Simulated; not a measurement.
The numbers below are computed, except where a source is named.
Removal energies from the flerovium ion Fl3+, [Rn] 5f14 6d10 7s1, by Delta-SCF beside the eigenvalue of the level emptied. Code: a radial shooting solver on a logarithmic mesh with Libxc functionals. Model: scalar-relativistic Kohn-Sham, BLYP, spin-polarised, spherical densities, finite nucleus; Fermi nuclear charge, rms radius of each element as measured or else 0.836 A^(1/3) + 0.57 fm. Open shells are filled with parallel spins first.

removed from     final configuration  Delta-SCF (eV)  -eigenvalue (eV)
7s                    [Rn] 5f14 6d10          46.312            41.119
6d                 [Rn] 5f14 6d9 7s1          50.248            43.686
6p            [Hg] 5f14 6p5 6d10 7s1          112.57            104.79
5f                [Rn] 5f13 6d10 7s1          136.83            125.77

Timing: 5 timed runs behind this took 0.27 to 0.29 s of wall time each (median 0.28 s), on one thread (processor not recorded).
